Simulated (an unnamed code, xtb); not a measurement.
## Two isomers of CH4FGaSi

Structure a: `C[Si@H](F)[Ga]`, a singlet. Structure b: `F[SiH2][CH2][Ga]`, a singlet. Both are isolated molecules in the gas phase, relaxed with PBE0-D3(BJ)/def2-SVP; the shapes shown needn't be the lowest conformers.

a (Å):

```yaml
atoms:
  - { symbol: C, position_ang: [-1.8755, -2.4329, -1.3890] }
  - { symbol: F, position_ang: [0.0843, -2.8660, 0.6276] }
  - { symbol: Ga, position_ang: [-1.9695, -0.5584, 1.9856] }
  - { symbol: Si, position_ang: [-0.7896, -1.6435, -0.0666] }
  - { symbol: H, position_ang: [-2.6351, -3.1013, -0.9552] }
  - { symbol: H, position_ang: [-2.3982, -1.6512, -1.9644] }
  - { symbol: H, position_ang: [-1.2653, -3.0210, -2.0931] }
  - { symbol: H, position_ang: [0.2155, -0.7892, -0.7977] }
```

b (Å):

```xyz
8

C    -0.4937   -2.2298   -0.2952
F    -3.2294   -3.1711   -0.4326
Ga    0.9560   -0.8088   -0.6406
Si   -2.2392   -1.9233   -0.7960
H    -2.7922   -0.7282   -0.0906
H    -2.3407   -1.7219   -2.2727
H    -0.1155   -3.1406   -0.8003
H    -0.4462   -2.4148    0.7962
```

Estimate E(b) − E(a) at the level CCSD(T)/def2-SVP + ΔMP2/def2-TZVPP.

Calculated at CCSD(T)/def2-SVP + ΔMP2/def2-TZVPP: E(b) − E(a) = −32.4 kJ/mol, so structure b lies lower.

How the difference moves with the method:

```
                             level              geometry  E(b) − E(a) (kJ/mol)  departure from the last row (kJ/mol)  job, with rough time for the two
              PBE0-D3(BJ)/def2-SVP  PBE0-D3(BJ)/def2-SVP                   −17.9                                 +14.6                optimisation, 57 s
                       HF/def2-SVP  PBE0-D3(BJ)/def2-SVP                   −25.3                                  +7.2           part of the CCSD(T) run
                      MP2/def2-SVP  PBE0-D3(BJ)/def2-SVP                   −39.0                                  −6.6           part of the CCSD(T) run
                  CCSD(T)/def2-SVP  PBE0-D3(BJ)/def2-SVP                   −29.4                                  +3.0                      single point
CCSD(T)/def2-SVP + ΔMP2/def2-TZVPP  PBE0-D3(BJ)/def2-SVP                   −32.4                                                      single point, 24 s
```

As drawn, b has 1 C–Ga, 1 Si–H in place of 1 Ga–Si, 1 C–H.

The levels shown agree on the order. The largest departure from CCSD(T)/def2-SVP + ΔMP2/def2-TZVPP is that of PBE0-D3(BJ)/def2-SVP, 14.6 kJ/mol. Levels run at GFN2-xTB geometries aren't shown. The last row adds to CCSD(T) the change of the MP2 difference between the two basis sets, here −3.0 kJ/mol.

With harmonic frequencies from PBE0-D3(BJ)/def2-SVP (ideal gas, rigid rotor, one conformer each, 298.15 K, 1 atm): on the last row, ΔE + ΔZPE = −39.0, ΔH = −40.3, ΔG = −37.0 kJ/mol.

The correlated steps freeze 16 core orbitals; the filled d shell of Ga is correlated, in a basis made for valence electrons. Mirror images aren't counted in ΔG. Codes used: unnamed code; the last row on 2 threads of Arm Neoverse V1 on a shared host.

Cost: 14 timed runs behind this (inputs of 8 atoms), on 2 threads of Arm Neoverse V1. The machines were shared, so the times are rough. The unnamed code was a development build.
